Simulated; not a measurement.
He+, configuration 1s1.

Calculated with a radial shooting solver on a logarithmic mesh with Libxc functionals: scalar-relativistic Kohn-Sham, PBEsol, spin-polarised, spherical densities, point nucleus; open shells are filled with parallel spins first.

Energy parts (eV):
| part | energy |
|---|---|
| total | -53.598 |
| kinetic | 53.390 |
| electron-nucleus | -107.797 |
| Hartree | 16.749 |
| exchange-correlation | -15.939 |

Orbitals (lengths in bohr, moments of r in powers of bohr; r(max) is where P^2 peaks; r(90%) holds 90 % of the orbital's charge):
| orbital | occ. | eigenvalue (eV) | r(max) | <r> | <r^2> | r(90%) |
|---|---|---|---|---|---|---|
| 1s up | 1 | -41.5160 | 0.5001 | 0.7644 | 0.7864 | 1.36 |

The highest occupied level is 1s up at -41.516 eV. The density falls to 0.001 e/bohr^3 at r = 2.00 bohr. For comparison, the ionisation energy in NIST's Atomic Spectra Database is 54.418 eV (theoretical). In exact Kohn-Sham theory the highest level is minus the ionisation energy, but local and semilocal functionals leave it too shallow, through self-interaction and a potential that decays too fast; potentials with the right tail come closer. Summed over all electrons, <r^2> = 0.7864 bohr^2, which gives a Langevin (diamagnetic) susceptibility term of -0.623 x 10^-6 cm^3/mol.

Cost: the run behind this took 0.03 s on one thread (processor not recorded).
